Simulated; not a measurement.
Input (PBE0/STO-3G):

Input:
```yaml
crystal:
  periodic: [false, false, false]
  atoms:
    - {symbol: C, position_ang: [-0.06979756, 1.52270279, 0.26646729]}
    - {symbol: C, position_ang: [-0.48264306, 0.09644613, 0.11446172]}
    - {symbol: C, position_ang: [-1.80841303, -0.23503826, -0.47278997]}
    - {symbol: O, position_ang: [0.46272251, -0.83930226, -0.23054878]}
    - {symbol: C, position_ang: [1.75793190, -0.71070509, 0.33012951]}
    - {symbol: H, position_ang: [0.73453541, 1.66023414, 0.99105625]}
    - {symbol: H, position_ang: [-0.92064145, 2.11629180, 0.60048702]}
    - {symbol: H, position_ang: [0.27559418, 1.95374659, -0.68873706]}
    - {symbol: H, position_ang: [-1.83854725, -0.03392981, -1.55600324]}
    - {symbol: H, position_ang: [-2.03836987, -1.29242768, -0.33407184]}
    - {symbol: H, position_ang: [-2.59658567, 0.35869297, -0.00829571]}
    - {symbol: H, position_ang: [2.27893852, 0.17435800, -0.04501381]}
    - {symbol: H, position_ang: [2.31084766, -1.59949505, 0.03275104]}
    - {symbol: H, position_ang: [1.70997881, -0.66348621, 1.42260637]}
basis:
  gaussian:
    orbitals: STO-3G
hamiltonian:
  xc: {name: PBE0}
magnetization: {spin_polarized: true, initial_magnetization: 1}
```

Output:

```
WARN dft: RAYON_NUM_THREADS=12 ignored (pool sized by the plan → 12); use --threads N
Functional definition: PBE0
integrals: 0.01 GiB planned
483 factors; integrals over basis functions are off by at most 4.2e-5 eV
0.08 GiB of the device are held for the grids
0.08 GiB of device memory are held for the factors and their scratch space
mean field: 0.16 GiB planned
mean field evaluation 1: about -6253.6562 eV, gradient 7.0e0 eV
mean field evaluation 2: about -6253.8881 eV, gradient 5.1e0 eV
mean field evaluation 4: about -6254.0339 eV, gradient 4.9e-1 eV
mean field evaluation 8: about -6254.0028 eV, gradient 1.8e-2 eV
mean field -6254.00279750 eV, -229.8303636928 hartree, gradient 5.2e-5 eV, S^2 0.752543; 0 other end points of the search recorded, 0 dependent functions left out
reference -6254.00281746 eV, -229.8303644263 hartree; 21, 20 occupied and 13, 14 virtual orbitals, 483 factors
Total energy: -6254.00281746 eV, -229.8303644263 hartree
```
